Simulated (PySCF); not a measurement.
Question: Give a PBE0-D3(BJ)/def2-SVP geometry of `[O+]#[C-]->[Ru]([Cl])([Cl])(<-[C-]#[O+])(<-[C-]#[O+])<-[C-]#[O+]` (cis-RuCl2(CO)4). (Singlet state.)

Answer: 
```xyz
11
C4Cl2O4Ru angstrom
Ru     0.1148   -0.0094    0.1066
Cl     0.1148   -0.0123    2.5082
C      0.2173   -0.0071   -1.7953
O      0.3011   -0.0049   -2.9279
Cl     2.5159   -0.0345    0.0523
C     -1.7843    0.0103    0.2480
O     -2.9149    0.0234    0.3543
C      0.3185    1.9359    0.2923
O      0.4939    3.0385    0.4567
C      0.2825   -1.9598    0.2867
O      0.4385   -3.0656    0.4491
```

Any rigid rotation of these coordinates is as good. Atoms count from 1 in this order. Ru1 (ruthenium bonded to 4 C and 2 Cl) is distorted octahedral (the three widest angles are 177.0°, 176.9° and 164.8°, the others run from 84.6° to 97.3°). The 4 C–Ru bonds span 1.905 Å (Ru1–C6) to 1.966 Å (Ru1–C10), a spread of 0.061 Å.

Bonds between heavy atoms (Å): Ru1–Cl2 2.402, Ru1–C3 1.905, Ru1–Cl5 2.402, Ru1–C6 1.905, Ru1–C8 1.965, Ru1–C10 1.966, C3–O4 1.136, C6–O7 1.136, C8–O9 1.129, C10–O11 1.128.

Method used: PBE0-D3(BJ)/def2-SVP geometry optimisation, gas phase, def2 core potentials past Kr (PySCF).

Point group: C2v (tolerance 0.08 Å). Not checked by PBE0-D3(BJ)/def2-SVP frequencies.

The PBE0-D3(BJ)/def2-SVP geometry optimisation behind this (11 atoms in its input) took 3.7 min (wall time) on one thread of Arm Neoverse V2, with a peak memory of 0.82 GiB. The host was shared with other jobs, which can slow a run.
